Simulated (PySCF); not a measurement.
Calculation: PySCF 2.14.0 with ωB97X-D3(BJ)/def2-TZVP // PBE0-D3(BJ)/def2-TZVP. All species are isolated molecules in the gas phase. One relaxed conformer stands for a flexible species; it need not be the lowest. Excitations are Tamm–Dancoff values on a coarser integration grid. The basis has no diffuse functions, so Rydberg states are missing or too high.

Reference species (SMILES): `S(S)CSS` (neutral, multiplicity 1).

The S1 excitation (TDA) is 5.10 eV and the HOMO is -9.52 eV. The S1 oscillator strength is 0.008 and the HOMO–LUMO gap is 10.81 eV.

Changed species: `SC(S)SS`.

Question: Predict the effect on the S1 excitation (TDA), HOMO, S1 oscillator strength and HOMO–LUMO gap.

Answer: the S1 excitation (TDA) decreases by 0.26 eV, to 4.84 eV; the HOMO increases by 0.44 eV, to -9.08 eV; the S1 oscillator strength stays essentially unchanged; the HOMO–LUMO gap decreases by 0.52 eV, to 10.29 eV.
